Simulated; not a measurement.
Ionisation ladder of iridium, from Ir I to Ir XXII. Each ion is in the ground configuration listed by NIST, and IE = E(next ion) - E(this ion). Method: scalar-relativistic Kohn-Sham, LDA (Slater exchange, VWN5 correlation), spin-polarised, spherical densities, finite nucleus; open shells are filled with parallel spins first (spin-orbit coupling, left out, can overturn this in heavy ions); Fermi nuclear charge, rms radius 5.4032 fm; computed with a radial shooting solver on a logarithmic mesh with Libxc functionals.

species	configuration	E (hartree)	IE, Delta-SCF (eV)	<r> HOMO (bohr)	IE, NIST (eV)	kind	error (eV)
Ir I	[Xe] 4f14 5d7 6s2	-17814.1393	9.445	2.95	8.967	exp.	+0.478
Ir II	[Xe] 4f14 5d7 6s1	-17813.7922	18.434	1.68	17.0	semi-emp.	+1.434
Ir III	[Xe] 4f14 5d7	-17813.1148	29.560	1.63	28	theory	+1.560
Ir IV	[Xe] 4f14 5d6	-17812.0284	41.992	1.55	40	theory	+1.992
Ir V	[Xe] 4f14 5d5	-17810.4853	59.320	1.48	57	theory	+2.320
Ir VI	[Xe] 4f14 5d4	-17808.3053	74.085	1.43	72	theory	+2.085
Ir VII	[Xe] 4f14 5d3	-17805.5827	89.542	1.38	89	theory	+0.542
Ir VIII	[Xe] 4f14 5d2	-17802.2921	105.60	1.34	105	theory	+0.6
Ir IX	[Xe] 4f14 5d1	-17798.4114	122.17	1.30	123	semi-emp.	-0.5
Ir X	[Xe] 4f14	-17793.9218	197.95	1.06	195	semi-emp.	+3.2
Ir XI	[Kr] 4d10 4f14 5s2 5p5	-17786.6472	218.49	1.04	217	theory	+1.5
Ir XII	[Kr] 4d10 4f14 5s2 5p4	-17778.6179	239.21	1.03	240	theory	-0.8
Ir XIII	[Kr] 4d10 4f14 5s2 5p3	-17769.8272	264.68	1.01	264	theory	+0.7
Ir XIV	[Kr] 4d10 4f14 5s2 5p2	-17760.1005	286.51	0.999	303	theory	-16.5
Ir XV	[Kr] 4d10 4f14 5s2 5p1	-17749.5714	308.45	0.986	329	theory	-20.6
Ir XVI	[Kr] 4d10 4f14 5s2	-17738.2361	375.54	0.508	356	theory	+19.5
Ir XVII	[Kr] 4d10 4f13 5s2	-17724.4354	414.44	0.498	407	theory	+7.4
Ir XVIII	[Kr] 4d10 4f12 5s2	-17709.2050	442.51	0.865	445	theory	-2.5
Ir XIX	[Kr] 4d10 4f12 5s1	-17692.9431	470.91	0.855	472	theory	-1.1
Ir XX	[Kr] 4d10 4f12	-17675.6376	516.54	0.482	510	theory	+6.5
Ir XXI	[Kr] 4d10 4f11	-17656.6552	559.30	0.473	560	theory	-0.7
Ir XXII	[Kr] 4d10 4f10	-17636.1014	603.22	0.465	610	theory	-6.8

Reference values: NIST Atomic Spectra Database (exp. = measured, semi-emp. = semi-empirical, theory = theoretical value adopted there). Errors are taken from the NIST values before rounding. The ionisation energy per charge of the ion left behind rises most, in proportion, at Ir X ([Xe] 4f14), from 13.574 to 19.795 eV. Against the entries that are not theoretical the mean signed error is +3.7 % and the largest +8.4 %. Open shells are spherical and high-spin; term and fine-structure splittings are not resolved. Spin-orbit splitting is averaged out at the scalar-relativistic level.

Cost: 23 timed runs behind this needed 0.19 to 0.28 s of wall time each (median 0.23 s), on one thread (processor not recorded).
